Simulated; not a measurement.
A set of 12 reactions (ligand exchange), with CCSD(T)/CBS values in kJ/mol:

```
                                                                          reaction      ΔE
           `Cl[SiH2]C[SiH2]Cl` + `CN[SiH2]O` → `CN([SiH2]O)[SiH2]Cl` + `C[SiH2]Cl`   -59.1
                       `[SnH3][CH2][SnH3]` + `OCS` → `SC[O][SnH3]` + `[CH3][SnH3]`   -49.0
   `F[CH]([AlH2])[SiH2][SiH3]` + `C=CNC` → `C=CN(C)[SiH3]` + `F[CH]([AlH2])[SiH3]`   -53.7
                      `OB(O)[SiH3]` + `FC(F)(F)[SeH]` → `OB(O)[Se]C(F)(F)F` + SiH₄   -92.8
                                        `C[CH2][GeH]` + CH₃SH → `C[S][GeH]` + `CC`  -144.8
                `NC(O)O[SiH3]` + `C[O][AlH][SH]` → `C[O][AlH][S][SiH3]` + `NC(O)O`    21.2
                      `CC[CH](F)[AlH2]` + `CC(=N)O` → `C/C(O)=[N]\[AlH2]` + `CCCF`  -124.7
           `[SiH3][SiH2]N[SiH2]Cl` + `CC(N)O` → `CC(O)N[SiH3]` + `[SiH3]N[SiH2]Cl`   -46.5
`C[SiH2][S][Ti]([Cl])([Cl])[Cl]` + `SS` → `C[SiH2]SS` + `[SH][Ti]([Cl])([Cl])[Cl]`    20.9
                     `B[SiH](F)F` + `Cl[SiH2][SeH]` → `B[Se][SiH2]Cl` + `F[SiH2]F`  -125.9
                   `C[Si@@H](O)O[Si@H](O)Cl` + HCl → `O[SiH](Cl)Cl` + `C[SiH](O)O`    35.6
                                        `FB[SiH2]S` + H₂Te → `S[SiH2][TeH]` + `BF`   -92.4
```

Gas-phase electronic energies from the program, PBE0-D4/def2-TZVP geometries. CCSD(T)/CBS adds triple-zeta CCSD(T) − MP2 to the extrapolated MP2 energy (def2 sets, frozen cores). This one scheme is used for every species. DFT in def2-TZVPP. Elements past krypton have def2 core potentials. For Ge, Se, Sn, Te, Ti outer-core shells are correlated without core-valence functions, which leaves a few kJ/mol of doubt a bond. Scalar relativity is left out up to krypton. Each species was taken in one conformer, which may not be the lowest.

**Question.** Give the mean, mean absolute and largest difference (level minus CCSD(T)/CBS, kJ/mol) for: PBE-D4, r2SCAN-D4, PBE0-D4, ωB97M-V, B2PLYP, PBE, r2SCAN, PBE0, MP2/def2-TZVPP, SCS-MP2/def2-TZVPP, HF/def2-QZVPP, MP2/def2-QZVPP, SCS-MP2/def2-QZVPP, HF/CBS(def2). (An estimate is asked.)

**Answer.** The calculation gave: 
```
             level  mean  mean absolute  largest
            PBE-D4   2.6           10.1     23.9
         r2SCAN-D4  -1.3            5.4    -14.0
           PBE0-D4   2.1            6.7     17.9
           ωB97M-V   0.0            2.3      5.2
            B2PLYP  -1.6            4.2     -7.3
               PBE   2.9           12.0     25.8
            r2SCAN  -1.3            5.9    -14.1
              PBE0   2.3            8.5     19.1
    MP2/def2-TZVPP  -4.3            5.7    -11.1
SCS-MP2/def2-TZVPP  -2.7            4.6    -11.7
     HF/def2-QZVPP  -1.3            9.0    -21.7
    MP2/def2-QZVPP  -5.1            6.2    -12.5
SCS-MP2/def2-QZVPP  -3.4            4.4    -11.9
      HF/CBS(def2)  -1.3            9.1    -21.9
```

The largest T1 diagnostic in the set is 0.026, for `[SH][Ti]([Cl])([Cl])[Cl]` (customary mark 0.02).

CCSD(T)/CBS is a level of theory with its own doubt, and the functionals carry their triple-zeta basis error, so these figures describe this set and don't rank the functionals.

Wall-clock times of runs on species here (2 to 14 atoms): PBE-D4/def2-TZVPP single point (48 runs), 0.25 to 12 s each on 2 to 4 threads, plus one NVIDIA H100 GPU for 4 of the runs; r2SCAN-D4/def2-TZVPP single point (48 runs), 0.6 to 14 s each on 2 to 4 threads, plus one NVIDIA H100 GPU for 4 of the runs; wB97M-V/def2-TZVPP single point (48 runs), 0.8 to 30 s each on 2 to 4 threads, plus one NVIDIA H100 GPU for 4 of the runs; CCSD(T)/def2-QZVPP single point (9 runs), 0.95 s to 4.8 min each on 2 to 4 threads, plus one NVIDIA H100 GPU for one of the runs; PBE0-D4/def2-TZVP relaxation (48 runs), 0.65 s to 2.8 min each on 2 to 4 threads, plus one NVIDIA H100 GPU for 5 of the runs; PBE0-D4/def2-TZVP vibrational analysis (36 runs), 1.5 s to 6.9 min each on 2 to 4 threads, plus one NVIDIA H100 GPU for 2 of the runs. They ran on various AMD EPYC, Arm Neoverse and Intel Xeon processors (where recorded). Some hosts and some GPUs were shared with other jobs. The program was a development build.
